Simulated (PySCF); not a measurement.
## Pt(CO)2 at several levels of theory

Computed with PySCF 2.14.0 (density fitting, no spin-orbit coupling) at the geometry relaxed with PBE0:

```xyz
5
Pt(CO)2 (singlet)
Pt    0.0000    0.0000    0.0000
C     0.0000    0.0000    1.9132
O     0.0000    0.0000    3.0489
C     0.0000    0.0000   -1.9132
O     0.0000    0.0000   -3.0489
```

| level | basis | state | HOMO (eV) | gap (eV) | charge on Pt1 (e) | dipole about the centre of mass (D) | largest force component (eV/Å) |
| --- | --- | --- | --- | --- | --- | --- | --- |
| PBE0 | Pt def2-SVP with ECP60, C def2-SVP, O def2-SVP | singlet | -7.09 | 4.59 | -0.27 | 0.00 | 0.01 |
| CAM-B3LYP | the same | singlet | -8.27 | 6.84 | -0.28 | 0.00 | 0.67 |
| r2SCAN | the same | singlet | -6.18 | 2.92 | -0.21 | 0.00 | 0.95 |
| M06-L | the same | singlet | -6.02 | 2.90 | 0.05 | 0.00 | 0.95 |
| PBE0 | Pt def2-TZVP with ECP60, C def2-TZVP, O def2-TZVP | singlet | -7.10 | 4.50 | -0.04 | 0.00 | 0.62 |
| PBE0 | Pt x2c-SVPall, C x2c-SVPall, O x2c-SVPall | singlet | -7.08 | 4.56 | -0.10 | 0.00 | 0.27 |

Charges are Mulliken's, which hang on the basis. The relaxation used the grid (50, 194), these runs (75, 302) or, all-electron (x2c bases, spin-free X2C Hamiltonian), (99, 590).

Task: What does BLYP with Pt def2-SVP with ECP60, C def2-SVP, O def2-SVP give here?

Result: state singlet, HOMO (eV) -5.72, gap (eV) 2.53, charge on Pt1 (e) -0.30, dipole about the centre of mass (D) 0.00, largest force component (eV/Å) 2.07. Time: 2.5 s on 2 threads of Arm Neoverse V2 (shared host), from an already converged density.

In the first row's basis the gap widens with exact exchange: 2.5 to 2.9 eV for BLYP, M06-L, r2SCAN (none); 4.6 eV for PBE0 (a fixed share); 6.8 eV for CAM-B3LYP (rising or full at long range).

A frequency check found unstable modes (2, the lowest at -28 cm⁻¹), so the relaxed geometry is a saddle point, or these are noise.
